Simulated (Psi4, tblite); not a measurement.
Intermolecular potential of CHN ··· H4O4Si (SMILES C#N and O[Si](O)(O)O). Monomers: optimised at B3LYP-D3(BJ) (def2-TZVP), held rigid. Orientation: a higher rigid-body minimum at GFN2-xTB. R is the distance of the centres of mass, along which the second monomer moves.

Geometry at R = 4.20 Å (first 3 atoms: monomer A):
```
12

C     -0.0265     0.0008     0.0000
N      1.1193    -0.0278     0.0000
H     -1.0929     0.0270     0.0000
O      4.9961     2.4993     2.4088
Si     3.6966     2.3435     1.4281
O      3.8208     3.5260     0.3053
O      2.2390     2.5364     2.1444
O      3.7304     0.8125     0.8538
H      5.2383     1.7380     2.9418
H      4.7017     3.7403    -0.0116
H      1.9367     3.4363     2.2904
H      2.9121     0.4594     0.4961
```

- GFN2-xTB (tblite)
- SAPT0/jun-cc-pVDZ, frozen core (Psi4)

Interaction energies in kcal/mol (negative: bound); R is the distance of the centres of mass, d the N2···H12 distance.

```
R / Å  d / Å  GFN2-xTB  SAPT0/jun-cc-pVDZ
-----  -----  --------  -----------------
3.57    1.35      9.67              11.74
3.81    1.57     -0.33               0.35
4.01    1.75     -2.95              -3.27
4.20    1.92     -3.43              -4.41
4.38    2.09     -3.20              -4.52
4.60    2.30     -2.67              -4.10
4.93    2.62     -1.93              -3.15
5.24    2.92     -1.40              -2.34
5.68    3.35     -0.90              -1.52
6.41    4.06     -0.45              -0.79
7.42    5.06     -0.19              -0.36
8.69    6.32     -0.08              -0.16
```

Lowest grid point: GFN2-xTB -3.43 kcal/mol at R = 4.20 Å; SAPT0/jun-cc-pVDZ -4.52 kcal/mol at R = 4.38 Å.
